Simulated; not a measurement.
`FC(S)[SeH]` + `C#CO` → `OC#C[SeH]` + `FCS`  (formal exchange of groups at the Se–C bond)

Computed with an electronic-structure code on PBE0-D4/def2-TZVP structures; ΔE is electronic, products minus reactants. CBS: MP2 limit from def2 TZ/QZ plus the TZ coupled-cluster correction, frozen cores. This one scheme is used for every species. DFT in def2-TZVPP. HSE06 is defined as in plane-wave codes. For Se outer-core shells are correlated without core-valence functions, which leaves a few kJ/mol of doubt a bond. Scalar relativity is left out up to krypton. One conformer a species, not always the lowest.

```json
{"level": "LDA (SPW92)", "ΔE (kJ/mol)": "-13.9", "difference from CCSD(T)/CBS": "-5.0"}
{"level": "revPBE-D4", "ΔE (kJ/mol)": "-14.5", "difference from CCSD(T)/CBS": "-5.6"}
{"level": "B97M-V", "ΔE (kJ/mol)": "-18.4", "difference from CCSD(T)/CBS": "-9.5"}
{"level": "r2SCANh-D4", "ΔE (kJ/mol)": "-15.6", "difference from CCSD(T)/CBS": "-6.7"}
{"level": "HSE06-D4", "ΔE (kJ/mol)": "-18.4", "difference from CCSD(T)/CBS": "-9.5"}
{"level": "ωB97M-V", "ΔE (kJ/mol)": "-11.7", "difference from CCSD(T)/CBS": "-2.8"}
{"level": "PBE-QIDH", "ΔE (kJ/mol)": "-18.7", "difference from CCSD(T)/CBS": "-9.8"}
{"level": "BLYP", "ΔE (kJ/mol)": "-18.7", "difference from CCSD(T)/CBS": "-9.8"}
{"level": "r2SCAN0", "ΔE (kJ/mol)": "-17.6", "difference from CCSD(T)/CBS": "-8.7"}
{"level": "CAM-B3LYP", "ΔE (kJ/mol)": "-18.0", "difference from CCSD(T)/CBS": "-9.1"}
{"level": "RPA@PBE/def2-TZVPP", "ΔE (kJ/mol)": "-14.9", "difference from CCSD(T)/CBS": "-6.0"}
{"level": "CCSD/def2-SVP", "ΔE (kJ/mol)": "-20.8", "difference from CCSD(T)/CBS": "-11.9"}
{"level": "CCSD(T)/def2-SVP", "ΔE (kJ/mol)": "-19.7", "difference from CCSD(T)/CBS": "-10.8"}
{"level": "HF/def2-TZVPP", "ΔE (kJ/mol)": "-24.7", "difference from CCSD(T)/CBS": "-15.8"}
{"level": "HF/def2-QZVPP", "ΔE (kJ/mol)": "-24.9", "difference from CCSD(T)/CBS": "-16.0"}
{"level": "CCSD/CBS(def2)", "ΔE (kJ/mol)": "-10.6", "difference from CCSD(T)/CBS": "-1.7"}
{"level": "CCSD(T)/CBS", "ΔE (kJ/mol)": "-8.9", "difference from CCSD(T)/CBS": "0"}
```

Largest T1 diagnostic among the species: 0.013.

In def2-TZVPP, CCSD(T) changes the Hartree–Fock value by +10.4 kJ/mol (the triples alone add +1.7 kJ/mol) and MP2 changes it by +10.2 kJ/mol. At CCSD(T), def2-SVP lies −10.8 kJ/mol from the extrapolated value and def2-TZVPP −5.5 kJ/mol.

CCSD(T)/CBS has its own doubt, a few kJ/mol and more with outer-core shells, so smaller differences from it don't rank the levels.

Wall-clock times of runs on species here (5 to 7 atoms): revPBE-D4/def2-TZVPP single point (4 runs), 0.4 to 4.3 s each on 2 to 4 threads; PBE0-D4/def2-TZVPP single point (4 runs), 0.45 to 7 s each on 2 to 4 threads; r2SCANh-D4/def2-TZVPP single point (4 runs), 1 to 12 s each on 2 to 4 threads; MP2/def2-QZVPP single point (3 runs), 7 to 51 s each on 2 threads; CCSD(T)/def2-TZVPP single point (4 runs), 2.7 s to 2.9 min each on 2 to 4 threads; PBE0-D4/def2-TZVP vibrational analysis (4 runs), 10 s to 4.3 min each on 2 to 4 threads. They ran on various AMD EPYC, Arm Neoverse and Intel Xeon processors. The hosts were shared, and the program was a development build.
